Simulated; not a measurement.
Charge is removed step by step from the 6s1/2 level of Am3+, starting from [Rn] 5f6. Method: Dirac Kohn-Sham, PBEsol, spin-unpolarised, spherical densities, finite nucleus; open shells fill j = l - 1/2 first; Fermi nuclear charge, rms radius 5.9048 fm; computed with a radial shooting solver on a logarithmic mesh with Libxc functionals.

removed (e)  E - E(0) (eV)  eigenvalue (eV)  E minus straight line (eV)
0                    0.000          -77.016                       0.000
0.1                  7.771          -78.399                      -0.633
0.2                 15.680          -79.790                      -1.127
0.3                 23.729          -81.189                      -1.482
0.4                 31.918          -82.594                      -1.697
0.5                 40.248          -84.008                      -1.770
0.6                 48.720          -85.428                      -1.702
0.7                 57.334          -86.855                      -1.492
0.8                 66.091          -88.289                      -1.139
0.9                 74.992          -89.729                      -0.641
1                   84.037          -91.175                       0.000

Removing the whole electron costs 84.037 eV by Delta-SCF, against 77.016 eV from minus the eigenvalue at the starting occupation. Slater's transition state (half an electron removed) gives 84.008 eV. Integrating minus the eigenvalue over the occupation (Janak's theorem) gives 84.037 eV. The mean slope of the eigenvalue, de/dn, is 14.2 eV per electron.

Cost: 11 timed runs behind this needed 0.25 to 0.26 s of wall time each (median 0.25 s), on one thread (processor not recorded).
